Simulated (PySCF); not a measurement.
Molecule: SMILES C([SiH2]C)[SiH3], C2H10Si2.

Geometry:
| atom | x (Å) | y (Å) | z (Å) |
| --- | --- | --- | --- |
| C1 | -1.836 | 0.477 | -0.357 |
| Si2 | -0.950 | -0.208 | 1.152 |
| C3 | 0.881 | 0.242 | 1.144 |
| Si4 | 1.871 | -0.411 | -0.315 |
| H5 | -1.761 | 1.575 | -0.391 |
| H6 | -2.904 | 0.210 | -0.333 |
| H7 | -1.407 | 0.077 | -1.289 |
| H8 | -1.588 | 0.332 | 2.396 |
| H9 | -1.083 | -1.699 | 1.185 |
| H10 | 1.336 | -0.143 | 2.074 |
| H11 | 0.981 | 1.341 | 1.175 |
| H12 | 1.728 | -1.896 | -0.420 |
| H13 | 1.383 | 0.194 | -1.593 |
| H14 | 3.324 | -0.086 | -0.174 |

Spin–spin couplings on one PBE0-D3(BJ)/def2-SVP geometry, PySCF, gas phase, non-relativistic, equivalent pairs averaged (spin–dipole term only in couplings to heteroatoms); isotopes $^{29}$Si, $^{1}$H, $^{13}$C; basis pcJ-1.

**Question.** How do the couplings (Hz) change with the functional? Times are CPU seconds on shared hosts with different chips, so compare them loosely.

**Answer.** 
| functional | functions | $^{1}J$(Si4,H12) | $^{1}J$(Si2,H8) | $^{1}J$(C1,H5) | $^{1}J$(C3,H10) | $^{1}J$(C1,Si2) | $^{1}J$(C3,Si4) | $^{1}J$(Si2,C3) | core-s |
| --- | --- | --- | --- | --- | --- | --- | --- | --- | --- |
| HF | 216 | -243.5 | -235.3 | 153.8 | 147.1 | -93.2 | -85.6 | -82.0 | 52 |
| LDA | 216 | -169.6 | -167.8 | 101.4 | 100.1 | -29.6 | -24.5 | -24.1 | 16 |
| PBE | 216 | -188.0 | -184.4 | 119.8 | 116.7 | -40.3 | -33.7 | -32.7 | 24 |
| KT2 | 216 | -214.7 | -210.4 | 126.4 | 123.4 | -35.4 | -29.7 | -29.0 | 25 |
| PBE0 | 216 | -195.4 | -191.6 | 122.9 | 119.3 | -49.1 | -42.3 | -41.1 | 37 |
| B97-2 | 216 | -206.6 | -201.5 | 117.6 | 113.6 | -57.5 | -51.0 | -49.2 | 36 |
| BHandHLYP | 216 | -221.2 | -215.8 | 139.5 | 134.6 | -63.0 | -56.0 | -54.0 | 41 |
| CAM-B3LYP | 216 | -205.2 | -200.8 | 127.9 | 123.8 | -51.4 | -45.2 | -43.6 | 52 |

Hardware used for the timed runs behind this: one thread of Arm Neoverse N1 or Arm Neoverse V2. The machines were shared with other jobs.
